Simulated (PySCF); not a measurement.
Choosing a molecule for a target property.

All species are isolated and taken at one optimised geometry, non-relativistic unless stated; the electronic structure was computed with PySCF and density fitting.

The conformers computed, where there is a choice (atom-mapped SMILES and torsion angles):
- `[CH2:1]=[CH:2][C@@H:3]([CH2:4][CH3:5])[SiH2:6][S:7][SiH3:8]`: C1–C2–C3–C4 133°, C2–C3–C4–C5 -64°, C2–C3–Si6–S7 -63°, C3–Si6–S7–Si8 -179°
- `[CH3:1][NH:2][C:3](=[O:4])/[CH:5]=[CH:6]\[Cl:7]`: C1–N2–C3–O4 1°, N2–C3–C5–C6 -5°
- `[CH:1]#[C:2][S:3][CH2:4][CH3:5]`: C2–S3–C4–C5 67°
- `[CH3:1][CH2:2][N:3]([NH:4][CH3:5])[Si:6]([CH3:7])([CH3:8])[CH3:9]`: C1–C2–N3–N4 -79°, C2–N3–N4–C5 -78°, C2–N3–Si6–C7 -92°
- `[CH3:1][O:2][CH2:3][c:4]1[cH:5][cH:6][c:7]([SH:8])[s:9]1`: C1–O2–C3–C4 68°, O2–C3–C4–C5 50°, H–S8–C7–C6 179°
- `[CH2:1]=[P@:2]([CH3:3])([CH2:4][CH3:5])[CH2:6][CH2:7][CH3:8]`: C1–P2–C4–C5 -72°, C1–P2–C6–C7 -74°, P2–C6–C7–C8 60°
- `[CH:1]#[C:2][Si@@H:3]([CH3:4])[Si@@H:5]([C:6]#[CH:7])[O:8][SiH3:9]`: C2–Si3–Si5–C6 -4°, Si3–Si5–O8–Si9 -103°
- `[CH3:1][S:2]/[CH:3]=[CH:4]/[C@@H:5]([CH3:6])[SiH2:7][SiH3:8]`: C1–S2–C3–C4 177°, C3–C4–C5–C6 139°, C4–C5–Si7–Si8 53°

Task: Wanted: HOMO–LUMO gap below 5.8 eV (PBE0/pcSseg-1) and smallest rotational constant below 1.6 GHz (GFN2-xTB), at GFN2-xTB geometries. Which candidate meets both?
A. `C#CSCC`
B. `C=C[C@@H](CC)[SiH2]S[SiH3]`
C. `CNC(=O)/C=C\Cl`
D. `C(C)N(NC)[Si](C)(C)C`
E. `COCc1ccc(S)s1`

Result: E. Computed values:
```csv
species,HOMO–LUMO gap,smallest rotational constant
COCc1ccc(S)s1,5.49 eV,0.563 GHz
CNC(=O)/C=C\Cl,6.03 eV,1.024 GHz
C#CSCC,6.54 eV,2.226 GHz
C=C[C@@H](CC)[SiH2]S[SiH3],7.00 eV,0.503 GHz
C(C)N(NC)[Si](C)(C)C,7.14 eV,0.844 GHz
```

Task: Wanted: HOMO energy below -7 eV (PBE0/pcSseg-1) and dipole moment above 1.4 D (PBE0/pcSseg-1), at GFN2-xTB geometries. Which candidate meets both?
A. `C#C[Si@@H](C)[Si@@H](C#C)O[SiH3]`
B. `CS/C=C/[C@@H](C)[SiH2][SiH3]`
C. `C#CSCC`
D. `C=[P@](C)(CC)CCC`
E. `CNC(=O)/C=C\Cl`
F. `C=C[C@@H](CC)[SiH2]S[SiH3]`

Result: E. Computed values:
```
                         species  HOMO energy  dipole moment
C#C[Si@@H](C)[Si@@H](C#C)O[SiH3]     -7.61 eV         0.58 D
                  CNC(=O)/C=C\Cl     -7.40 eV         2.87 D
      C=C[C@@H](CC)[SiH2]S[SiH3]     -7.18 eV         1.24 D
                          C#CSCC     -6.58 eV         1.89 D
    CS/C=C/[C@@H](C)[SiH2][SiH3]     -5.85 eV         1.54 D
                C=[P@](C)(CC)CCC     -5.01 eV         3.26 D
```

Run times: 8 timed runs behind this (PBE0/pcSseg-1 NMR shielding; inputs of 11 to 27 atoms) took 14 s to 2.3 min of wall time each (median 55 s), on one thread of various Arm Neoverse and Intel Xeon processors (where recorded). Some hosts were shared, so the times are rough.
